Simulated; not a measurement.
Al11+, configuration 1s1 2p1 (not the ground configuration). Method: scalar-relativistic Kohn-Sham, LDA (Slater exchange, Perdew-Wang correlation), spin-unpolarised, spherical densities, finite nucleus; Fermi nuclear charge, rms radius 3.061 fm; computed with a radial shooting solver on a logarithmic mesh with Libxc functionals.

Unscreened Slater integrals over Kohn-Sham orbitals (eV).

integral,value
"F0(2p,2p)",59.860
"F2(2p,2p)",28.798
"F0(2p,1s)",80.605
"G1(2p,1s)",15.628
"F0(1s,1s)",219.07

Derived for the open shells (J is the average intra-shell exchange parameter used in DFT+U). 2p: J = F2/5 = 5.760 eV.

Timing: the calculation behind this took 0.02 s (wall time) on one thread (processor not recorded).
